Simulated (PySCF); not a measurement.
All of these have the formula CH10GeOSi2. Method used: TDDFT wB97X-D/def2-SVPD, vertical, gas phase, core orbitals frozen in the response in PySCF. Geometries: PBE0-D3(BJ)/def2-SVP; one conformer of each isolated species. Triplets are in the Tamm–Dancoff approximation. Relativistic effects are left out although some hold elements past zinc.

**Question.** Rank by computed lowest singlet excitation energy, highest first.
A. `C[O][GeH2][SiH2][SiH3]`
B. `[SiH3][CH2][GeH2][O][SiH3]`
C. `[SiH3]O[SiH2][CH2][GeH3]`
D. `C[Si@@H]([GeH3])O[SiH3]`
E. `C[SiH2][Si@H](O)[GeH3]`

**Answer.** C (7.41 eV), B (7.03 eV), D (6.42 eV), A (5.95 eV), E (5.71 eV).

```tsv
SMILES	S1 (eV)	first f ≥ 0.01 (nm)	HOMO (eV)	gap (eV)	α (au)	T1 (eV)	S1 mainly
[SiH3]O[SiH2][CH2][GeH3]	7.41	155	-10.20	11.81	98.8	7.13	H-1→L (62%)
[SiH3][CH2][GeH2][O][SiH3]	7.03	158	-10.10	11.63	99.0	6.75	H→L (85%)
C[Si@@H]([GeH3])O[SiH3]	6.42	193	-9.45	10.87	102.7	5.84	H→L (84%)
C[O][GeH2][SiH2][SiH3]	5.95	208	-9.25	10.37	109.9	5.45	H→L (78%)
C[SiH2][Si@H](O)[GeH3]	5.71	217	-9.21	10.18	110.0	5.19	H→L (94%)
```

H and L stand for HOMO and LUMO.

- `[SiH3]O[SiH2][CH2][GeH3]`: Löwdin shares by element: HOMO carbon 23%, oxygen 17%, silicon 16% or more, hydrogen 10% or more (atoms not listed hold the other 34%); LUMO silicon 31%, germanium 21%, oxygen 7% (atoms not listed hold the other 40%).
- `[SiH3][CH2][GeH2][O][SiH3]`: Löwdin shares by element: HOMO oxygen 32%, carbon 17%, germanium 11%, silicon 10% or more (atoms not listed hold the other 29%); LUMO silicon 26%, germanium 22%, oxygen 11% (atoms not listed hold the other 41%).
- `C[Si@@H]([GeH3])O[SiH3]`: Löwdin shares by element: HOMO germanium 30%, silicon 23% or more, oxygen 15%, carbon 7% (atoms not listed hold the other 24%); LUMO silicon 35%, germanium 21%, oxygen 10% (atoms not listed hold the other 34%).
- `C[O][GeH2][SiH2][SiH3]`: Löwdin shares by element: HOMO oxygen 35%, silicon 24%, germanium 16% (atoms not listed hold the other 24%); LUMO silicon 36%, germanium 26%, hydrogen 8% or more (atoms not listed hold the other 31%).
- `C[SiH2][Si@H](O)[GeH3]`: Löwdin shares by element: HOMO silicon 43%, germanium 24%, oxygen 10% (atoms not listed hold the other 23%); LUMO silicon 39%, germanium 19%, oxygen 14% (atoms not listed hold the other 28%).

Without π bonds the low states are Rydberg-like; a valence basis with one diffuse set may place them up to an eV too high.

Run times: 5 timed runs behind this (TDDFT wB97X-D/def2-SVPD; inputs of 15 atoms) took 2 to 4.6 min of wall time each (median 3.2 min), on one thread of various Arm Neoverse processors. The hosts were shared with other jobs.
